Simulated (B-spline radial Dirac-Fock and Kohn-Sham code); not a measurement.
## Magnetic form factor of the 5d shell of At¹⁶⁺

System: astatine as At¹⁶⁺, configuration [Xe] 4f14 5d1.

Input of the calculation (task.json; shells as n, l, electrons):

```json
{"items": [{
  "Z": 85,
  "q": 16,
  "cfg": [[1, 0, 2], [2, 0, 2], [2, 1, 6], [3, 0, 2], [3, 1, 6], [3, 2, 10], [4, 0, 2], [4, 1, 6], [4, 2, 10], [4, 3, 14], [5, 0, 2], [5, 1, 6], [5, 2, 1]],
  "A": 210,
  "rrms": 5.5391,
  "do": ["scatter"],
  "s": [0.0, 0.05, 0.1, 0.15, 0.2, 0.25, 0.3, 0.35, 0.4, 0.45, 0.5, 0.6, 0.7, 0.8, 0.9, 1.0, 1.1, 1.2, 1.4, 1.6, 1.8, 2.0, 2.5, 3.0, 3.5, 4.0, 5.0, 6.0],
  "pz": [0, 0.1, 0.14, 0.2, 0.28, 0.4, 0.57, 0.81, 1.1, 1.6, 2.3, 3.3, 4.6, 6.5, 9.3, 13.0, 19.0, 26.0, 37.0, 53.0, 75.0],
  "hv_scatter": [2000, 5000, 30000, 50000, 100000, 200000, 500000, 1000000]
}]}
```

Launch: `python xray_run.py task.json out`

Model: relativistic Hartree-Fock (Dirac-Fock) wave functions, averaged over the configuration. Program: a radial finite-basis atomic code. ⟨j_K⟩ is the integral of the 5d radial density with the spherical Bessel function j_K(4πsr), s = sin θ/λ.

```
s (Å⁻¹)     ⟨j0⟩     ⟨j2⟩     ⟨j4⟩
      0   1.0000   0.0000   0.0000
   0.05   0.9819   0.0072   0.0000
    0.1   0.9294   0.0279   0.0003
   0.15   0.8470   0.0594   0.0013
    0.2   0.7420   0.0977   0.0039
   0.25   0.6228   0.1384   0.0089
    0.3   0.4985   0.1767   0.0167
   0.35   0.3774   0.2086   0.0275
    0.4   0.2665   0.2311   0.0411
   0.45   0.1709   0.2428   0.0568
    0.5   0.0934   0.2431   0.0736
    0.6  -0.0049   0.2145   0.1053
    0.7  -0.0387   0.1606   0.1273
    0.8  -0.0312   0.1006   0.1342
    0.9  -0.0058   0.0490   0.1259
      1   0.0205   0.0132   0.1064
    1.1   0.0390  -0.0060   0.0812
    1.2   0.0473  -0.0118   0.0555
    1.4   0.0407  -0.0013   0.0160
    1.6   0.0218   0.0147  -0.0019
```

Radial moments of the shell: ⟨r²⟩ = 0.9880, ⟨r⁴⟩ = 1.375, ⟨r⁶⟩ = 2.502 in powers of bohr.
